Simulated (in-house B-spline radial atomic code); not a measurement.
Inner levels of uranium as electrons are removed. A shift is the extra binding of the orbital against the neutral atom ([Rn] 5f5/2(3) 6d3/2(1) 7s2). The density at the nucleus is averaged over the nuclear charge. Computed with a B-spline radial code for spherical atoms: Dirac-Hartree-Fock, jj configuration that fills j = l - 1/2 first, finite nuclei.

A number in brackets counts the electrons of a j subshell.

```
 ion                         configuration  shift of 4d3/2 (eV)  shift of 4s1/2 (eV)  shift of 4f7/2 (eV)  radius of 4d3/2 (bohr)  radius of 4s1/2 (bohr)  radius of 4f7/2 (bohr)  Σ<r²> (bohr²)
U25+  [Kr] 4d10 4f14 5s2 5p1/2(2) 5p3/2(3)               598.97               602.79               600.21                 0.34719                 0.31843                  0.3478         8.3445
U26+  [Kr] 4d10 4f14 5s2 5p1/2(2) 5p3/2(2)                    ?                    ?                    ?                       ?                       ?                       ?              ?
U27+  [Kr] 4d10 4f14 5s2 5p1/2(2) 5p3/2(1)               677.41               681.16               678.46                 0.34625                 0.31817                  0.3459         7.1462
U28+           [Kr] 4d10 4f14 5s2 5p1/2(2)               717.32               721.05               718.29                 0.34576                 0.31803                 0.34494         6.5704
U29+           [Kr] 4d10 4f14 5s2 5p1/2(1)                    ?                    ?                    ?                       ?                       ?                       ?              ?
U30+                    [Kr] 4d10 4f14 5s2               802.44               807.38               804.32                 0.34427                 0.31754                 0.34277         5.6005
U31+                    [Kr] 4d10 4f14 5s1               846.54               850.81               848.52                 0.34358                 0.31769                  0.3416         5.1499
U32+                        [Kr] 4d10 4f14               891.07               894.66               893.16                 0.34288                 0.31754                 0.34043         4.7094
```

Problem. Fill in the row of U26+.

Solution. shift of 4d3/2 (eV): 637.95; shift of 4s1/2 (eV): 641.74; shift of 4f7/2 (eV): 639.1; radius of 4d3/2 (bohr): 0.34673; radius of 4s1/2 (bohr): 0.31831; radius of 4f7/2 (bohr): 0.34686; Σ<r²> (bohr²): 7.7374.

Problem. Fill in the row of U29+.

Solution. shift of 4d3/2 (eV): 759.65; shift of 4s1/2 (eV): 763.98; shift of 4f7/2 (eV): 761.06; radius of 4d3/2 (bohr): 0.34502; radius of 4s1/2 (bohr): 0.31779; radius of 4f7/2 (bohr): 0.34386; Σ<r²> (bohr²): 6.0792.

Run times: 9 timed runs behind this took 0.66 to 2.4 s of wall time each (median 0.98 s), on one thread (processor not recorded).
